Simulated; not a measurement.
Reactions of CH6F2GeSi (`[CH3][GeH]([F])[SiH2]F`).

Gas-phase electronic energies from the program, PBE0-D4/def2-TZVP geometries. CBS: MP2 limit from def2 TZ/QZ plus the TZ coupled-cluster correction, frozen cores. This one scheme is used for every species. DFT in def2-TZVPP. For Ge, Se outer-core shells are correlated without core-valence functions, which leaves a few kJ/mol of doubt a bond. Scalar relativity is left out up to krypton. Each species was taken in one conformer, which may not be the lowest.

```csv
reaction,r2SCAN-D4 (kJ/mol),CCSD(T)/CBS(def2) (kJ/mol)
`[CH3][GeH]([F])[SiH2]F` + `N[SiH](O)F` → `O[SiH](F)N[SiH2]F` + `[CH3][GeH2][F]`,-71,-77
`[CH3][GeH]([F])[SiH2]F` + `B[SiH2]O` → `B[SiH2]O[SiH2]F` + `[CH3][GeH2][F]`,-128,-134
`[CH3][GeH]([F])[SiH2]F` + H–F → `[CH3][GeH]([F])[F]` + `F[SiH3]`,-80,-75
`[CH3][GeH]([F])[SiH2]F` + `BC1CO1` → `F[SiH2]C1CO1` + `[BH2][GeH]([CH3])[F]`,39,29
`[CH3][GeH]([F])[SiH2]F` + `OC1BC1` → `OC1([SiH2]F)BC1` + `[CH3][GeH2][F]`,-12,-13
`[CH3][GeH]([F])[SiH2]F` + H₂Se → `[CH3][GeH]([F])[SeH]` + `F[SiH3]`,-65,-68
`[CH3][GeH]([F])[SiH2]F` + `O[SiH2][SiH3]` → `F[SiH2]O[SiH2][SiH3]` + `[CH3][GeH2][F]`,-127,-133
`[CH3][GeH]([F])[SiH2]F` + NH₃ → `[CH3][GeH]([NH2])[F]` + `F[SiH3]`,-19,-26
`[CH3][GeH]([F])[SiH2]F` + `OC(O)F` → `OC(F)O[SiH2]F` + `[CH3][GeH2][F]`,-108,-111
`[CH3][GeH]([F])[SiH2]F` + `BN` → `B[NH][GeH]([CH3])[F]` + `F[SiH3]`,-11,-22
```

Largest T1 diagnostic: 0.013, for `OC1([SiH2]F)BC1`.

Wall times of runs on species here (2 to 12 atoms): PBE0-D4/def2-TZVPP single point (24 runs), 0.15 to 5.5 s each on 2 to 4 threads, plus one NVIDIA H100 GPU for one of the runs; PBE0-D4/def2-TZVP vibrational analysis (16 runs), 1.2 s to 4.8 min each on 2 to 4 threads. They ran on various AMD EPYC, Arm Neoverse and Intel Xeon processors (where recorded). Some hosts and some GPUs were shared, and the program was a development build.
